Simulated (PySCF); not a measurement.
Order these species by their calculated properties.

All species are isolated and taken at one optimised geometry, non-relativistic unless stated; the electronic structure was computed with PySCF and density fitting.

The conformers computed, where there is a choice (atom-mapped SMILES and torsion angles):
- `[CH2:1]=[CH:2]/[CH:3]=[P:4]/[CH2:5][C:6]([CH3:7])([CH3:8])[CH3:9]`: C1–C2–C3–P4 180°, C3–P4–C5–C6 180°, P4–C5–C6–C7 180°
- `[CH3:1]/[CH:2]=[P:3]\[c:4]1[cH:5][cH:6][cH:7][c:8]([F:9])[cH:10]1`: C2–P3–C4–C5 -116°
- `[CH3:1][C:2]#[C:3][P:4]([CH3:5])[C:6]([CH3:7])([CH3:8])[CH3:9]`: C3–P4–C6–C7 66°
- `[CH3:1][C:2]#[C:3][P:4]([CH2:5][CH3:6])[c:7]1[cH:8][cH:9][cH:10][o:11]1`: C3–P4–C5–C6 73°, C3–P4–C7–C8 -22°
- `[CH2:1]=[CH:2][P:3]([CH3:4])([CH3:5])([CH:6]=[CH2:7])[CH:8]=[CH2:9]`: C1–C2–P3–C4 -132°, C2–P3–C6–C7 146°, C2–P3–C8–C9 -31°

The conformers of `C[S@+]1CCC[C@H]1CF`, `CC(C)(C)P1C=CCC1`, `C1CCP(C2CC2)CC1` and `C[C@@H]1CC[S@+](CF)C1` aren't listed.

(1) Rank by HOMO energy, highest first (PBE0/pcSseg-1 at GFN2-xTB geometries).
A. `C[S@+]1CCC[C@H]1CF`
B. `CC(C)(P1C=CCC1)C`
C. `C=C/C=P/CC(C)(C)C`
D. `C/C=P\c1cccc(F)c1`

(2) By how much do the two ends of that ranking differ?

(3) Rank by dipole moment, lowest first (PBE0/pcSseg-1 at GFN2-xTB geometries).
A. `c1oc(cc1)P(CC)C#CC`
B. `C=C/C=P/CC(C)(C)C`
C. `CN1CC[SiH2]1`
D. `CC#CP(C)C(C)(C)C`

(4) Rank by smallest rotational constant, highest first (GFN2-xTB).
A. `CP(C(C)(C)C)C#CC`
B. `C=C/C=P/CC(C)(C)C`
C. `C/C=P\C1=CC=CC(F)=C1`
D. `CC#CP(CC)C1=CC=CO1`
E. `CN1CC[SiH2]1`
F. `C=CP(C)(C)(C=C)C=C`

(5) Rank by HOMO–LUMO gap, highest first (PBE0/pcSseg-1 at GFN2-xTB geometries).
A. `CC#CP(C)C(C)(C)C`
B. `C[C@@H]1CC[S@+](CF)C1`
C. `CC#CP(CC)c1ccco1`
D. `C/C=P\c1cccc(F)c1`
E. `C1CCP(C2CC2)CC1`
F. `N1([SiH2]CC1)C`

(6) By how much do the two ends of that ranking differ?

## Answers

(1) B (-6.17 eV), C (-6.39 eV), D (-7.04 eV), A (-13.62 eV).

(2) By 7.45 eV, between `CC(C)(C)P1C=CCC1` and `C[S@+]1CCC[C@H]1CF`.

(3) C (0.34 D), B (1.20 D), D (1.61 D), A (2.15 D).

(4) E (2.530 GHz), F (1.190 GHz), A (0.750 GHz), C (0.640 GHz), B (0.529 GHz), D (0.473 GHz).

(5) B (8.75 eV), E (7.60 eV), A (6.80 eV), F (6.26 eV), C (6.01 eV), D (5.47 eV).

(6) By 3.28 eV, between `C[C@@H]1CC[S@+](CF)C1` and `C/C=P\c1cccc(F)c1`.

Time and hardware: 10 timed runs behind this (PBE0/pcSseg-1 NMR shielding; inputs of 14 to 24 atoms) took 20 s to 2.9 min of wall time each (median 89 s), on one thread of Arm Neoverse N1 or Arm Neoverse V1 (where recorded). Some hosts were shared, so the times are rough.
